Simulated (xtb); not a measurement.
xtb input:

```bash
xtb mol.xyz --gfnff --opt tight --chrg 0 --uhf 0
```
mol.xyz:
```
2

Ag    -0.00000000    -0.00000000    -1.29830898
Ag     0.00000000     0.00000000     1.29830898
```

Q: What final total energy does it print?

A: -0.05301 Eh (GFN-FF).
